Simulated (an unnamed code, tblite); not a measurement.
Forces on Cu(PH3)(CN) (CH₃CuNP) at its PBE-D4/def2-SVP geometry. The state is a singlet with charge 0.

The xTB rows come from tblite.

GFN1-xTB (tblite), largest force 2.96 eV/Å:

```xyz
7
positions Å, forces eV/Å
Cu   -0.708   -0.337   -0.340    0.253    0.119    0.117
P     1.110    0.528    0.524    1.248    0.593    0.595
H     1.002    1.442    1.619    0.283   -0.669   -0.820
H     1.979    1.311   -0.300   -0.532   -0.560    0.777
H     2.101   -0.337    1.088   -0.632    0.811   -0.378
C    -2.251   -1.071   -1.067   -2.462   -1.165   -1.150
N    -3.232   -1.535   -1.525    1.842    0.871    0.858
```

GFN2-xTB (tblite), largest force 3.15 eV/Å:

```
Cu 0.052 0.023 0.023
P 0.940 0.447 0.448
H 0.240 -0.532 -0.653
H -0.414 -0.444 0.631
H -0.495 0.658 -0.298
C -2.621 -1.239 -1.223
N 2.299 1.087 1.071
```

PBE0-D4/def2-TZVP (unnamed code), largest force 2.59 eV/Å:

```
Cu 0.122 0.057 0.057
P 0.683 0.324 0.326
H -0.003 -0.293 -0.348
H -0.299 -0.254 0.231
H -0.335 0.244 -0.188
C -2.156 -1.018 -1.005
N 1.988 0.939 0.926
```

Wall-clock with 7 atoms in the input: PBE0-D4/def2-TZVP single point in the unnamed code, 4.2 s on 4 threads, on Arm Neoverse V1. Time covers all that its run computed. The hosts were shared with other jobs. The unnamed code was a development build.
